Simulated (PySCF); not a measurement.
Compound: C7H4FN.
SMILES: `N#C/C=C1C=CC/1=C\F`

Computed, not measured: PySCF, TDDFT PBE0/def2-SVPD, vertical, gas phase, core orbitals frozen in the response. Geometry: GFN2-xTB; no solvent, vibrations or thermal averaging.

```json
{"state": "S1", "λ (nm)": "312.2", "E (eV)": "3.97", "f": "0.012", "symmetry": "A′", "main configurations (H = HOMO, L = LUMO)": "H→L (87%), H-1→L (11%)"}
{"state": "S2", "λ (nm)": "245.8", "E (eV)": "5.04", "f": "0.194", "symmetry": "A′", "main configurations (H = HOMO, L = LUMO)": "H-1→L (56%), H→L+1 (16%), H-1→L+1 (16%)"}
{"state": "S3", "λ (nm)": "218.9", "E (eV)": "5.66", "f": "0.374", "symmetry": "A′", "main configurations (H = HOMO, L = LUMO)": "H-1→L+1 (62%), H-1→L (25%), H→L+1 (8%)"}
{"state": "S4", "λ (nm)": "205.6", "E (eV)": "6.03", "f": "0.0001", "symmetry": "–", "main configurations (H = HOMO, L = LUMO)": "H-2→L (92%)"}
{"state": "S5", "λ (nm)": "202.1", "E (eV)": "6.13", "f": "0.447", "symmetry": "A′", "main configurations (H = HOMO, L = LUMO)": "H→L+1 (70%), H-1→L+1 (20%)"}
{"state": "S6", "λ (nm)": "189.5", "E (eV)": "6.54", "f": "0.0003", "symmetry": "–", "main configurations (H = HOMO, L = LUMO)": "H→L+2 (50%), H-1→L+2 (38%)"}
```

Triplets (Tamm–Dancoff): T1 2.79 eV, H→L (63%), H-1→L (23%); T2 3.40 eV, H-1→L (51%), H→L+1 (41%).

The lowest singlet lies at 3.97 eV (312 nm, ultraviolet) and is weak; its leading configuration is HOMO→LUMO (87%). The most intense listed level is S5 at 6.13 eV (202 nm, f = 0.447), 2.16 eV above S1. Löwdin shares by element: HOMO carbon 75% or more (atoms not listed hold the other 25%); LUMO carbon 72% or more (atoms not listed hold the other 28%). Weighted by f, the mean energy of these states is 5.73 eV. The oscillator strengths of these states sum to 1.026; summed over the whole spectrum of an exact calculation they would give the number of electrons, 62 (Thomas–Reiche–Kuhn). The listed states span 2.57 eV, and the widest gap between neighbours is 1.07 eV (S1 to S2). No computed singlet lies in the visible range (380 to 750 nm); the lowest, at 312 nm, stands 0.71 eV above its violet end (3.26 eV); a Tamm–Dancoff triplet lies at 444 nm, without intensity as long as spin–orbit coupling is left out. Symmetry labels in Cs follow from the direction of the transition dipole and are given only for states with f of 0.002 or more. Only the lowest 6 singlets were computed, as vertical energies without vibronic structure.

Time: 32 s of wall time; peak memory 0.88 GiB. Hardware: an Arm Neoverse V1 with one thread, shared host with 32 logical CPUs at a one-minute load of 16.
